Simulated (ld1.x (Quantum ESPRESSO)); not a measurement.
**Pseudopotential generation for dysprosium: ultrasoft, PBEsol, scalar-relativistic.**

dysprosium, ultrasoft, made with ld1.x (Quantum ESPRESSO) 7.5 (PBEsol, scalar-relativistic). Core [Kr] 4d10 5s2, reference 4f10 5p6 5d0 6s0 6p0 (charge +2). Waves: 6s (bound, empty): rcut 2.25, rcutus 3.05 bohr; 6s channel at 1.25 Ry: rcut 2.25, rcutus 3.05 bohr; 5p (bound): rcut 1.95, rcutus 2.10 bohr; 6p (bound, empty): rcut 1.95, rcutus 2.10 bohr; 5d (bound, empty): rcut 3.15, rcutus 3.85 bohr; 5d channel at 0.65 Ry: rcut 3.15, rcutus 3.85 bohr; 4f (bound): rcut 1.05, rcutus 1.20 bohr; 4f channel at 0.7 Ry: rcut 1.05, rcutus 1.20 bohr. Local part: all-electron potential smoothed inside 3.05 bohr (lloc = -1). Core correction: none. Augmentation charge: built from norm-conserving waves at rcut, not smoothed further.

All-electron outer shells of the reference configuration (PBEsol, scalar-relativistic, ld1.x):

```csv
shell,level (eV),outermost node (bohr),outermost maximum (bohr)
4d,-166.82,0.26,0.53
5s,-63.07,0.63,1.16
5p,-39.42,0.67,1.33
4f,-17.10,–,0.54
6s,-14.33,1.55,3.04
5d,-13.49,0.76,1.91
6p,-9.98,1.85,3.75
```

Is the overlap operator S = 1 + Σ q|β⟩⟨β| positive definite (Bessel basis up to 400 Ry)?

Yes: its lowest eigenvalue is 0.31 (p channel).

Test run stopped at test 3 of 7 (negative rho), 2 before it not solved. Not counted: 4f10 5p6 5d0 6s2 6p0 (solver errors, printed error -3078 eV); 4f10 5p6 5d0 6s1 6p0 (solver errors, printed error -2979 eV).

A Bessel basis up to 400 Ry misses an occupied level by 0.42 Ry, so cutoffs and ghosts were not judged.

Timing: the run behind this took 1.9 s of wall time on one thread (processor not recorded).
